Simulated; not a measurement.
Reaction (ligand exchange at the Al–C bond): `O[C](F)(F)[AlH2]` + `OC=S` → `[AlH2][O]C=S` + `OC(F)F`

Calculated with an electronic-structure code (gas phase, PBE0-D4/def2-TZVP geometries, no zero-point term in ΔE). CCSD(T)/CBS adds triple-zeta CCSD(T) − MP2 to the extrapolated MP2 energy (def2 sets, frozen cores). This one scheme is used for every species. DFT in def2-TZVPP. Each species was taken in one conformer, which may not be the lowest.

`O[C](F)(F)[AlH2]`:

Cartesian coordinates in Å:
```
O 0.525 -1.073 -0.923
C -0.141 -0.566 0.150
F 0.356 -1.133 1.301
F -1.448 -0.996 0.116
Al 0.039 1.446 0.107
H 0.451 -2.039 -0.921
H -1.051 2.268 -0.685
H 1.271 2.093 0.854
```

`OC=S`:

```xyz
5

O    -0.174   -0.483   -0.866
C    -0.016    0.041    0.348
S    -0.549   -0.649    1.696
H     0.222    0.095   -1.530
H     0.518    0.996    0.353
```

`[AlH2][O]C=S`:

Z-matrix (Å, degrees):
```
Al
O 1 1.725
H 1 1.577 2 116.7
H 1 1.569 2 114.9 3 -180.0
C 2 1.319 1 132.6 3 -0.0
S 5 1.612 2 125.1 1 180.0
H 5 1.097 2 114.2 1 0.0
```

`OC(F)F`:

```xyz
6

O    -0.533    0.943   -0.109
C    -0.040   -0.309   -0.134
F    -0.042   -0.866    1.102
F     1.252   -0.324   -0.541
H     0.003    1.478    0.490
H    -0.640   -0.921   -0.808
```

| level | ΔE (kcal/mol) |
| --- | --- |
| ωB97X-V | -39.4 |
| PBE | -36.2 |
| HF/def2-QZVPP | -46.2 |
| CCSD/CBS(def2) | -41.2 |

**Question.** What does CCSD(T)/CBS give? (Estimate.)

**Answer.** The calculation gave: -40.5 kcal/mol. The listed levels differ from it by 1.1, 4.3, -5.7, -0.7 kcal/mol.

Largest T1 diagnostic among the species: 0.018.

From PBE to PBE0 (25 % exact exchange), in def2-TZVPP and without D4, ΔE moves by −2.6 kcal/mol. At CCSD(T), def2-SVP lies −1.0 kcal/mol from the extrapolated value and def2-TZVPP −1.0 kcal/mol. Leaving LDA and LC-ωPBE aside and taking each functional with its dispersion term where it has one, the values, not all of them listed here, spread over 6.9 kcal/mol, from BHLYP-D4 to revPBE-D4.

CCSD(T)/CBS has its own doubt, a few kJ/mol and more with outer-core shells, so smaller differences from it don't rank the levels.

Wall times of runs on species here (5 to 8 atoms): CCSD(T)/def2-SVP single point (4 runs), 0.8 to 5.5 s each; PBE-D4/def2-TZVPP single point (4 runs), 0.95 to 3.3 s each; BHLYP-D4/def2-TZVPP single point (4 runs), 1.1 to 3.9 s each; MP2/def2-QZVPP single point (3 runs), 5.5 to 23 s each; CCSD(T)/def2-TZVPP single point (4 runs), 5 s to 2.5 min each; CCSD(T)/def2-QZVPP single point, 38 s. They ran on 2 threads of various AMD EPYC, Arm Neoverse and Intel Xeon processors (where recorded). Some hosts were shared, and the program was a development build.
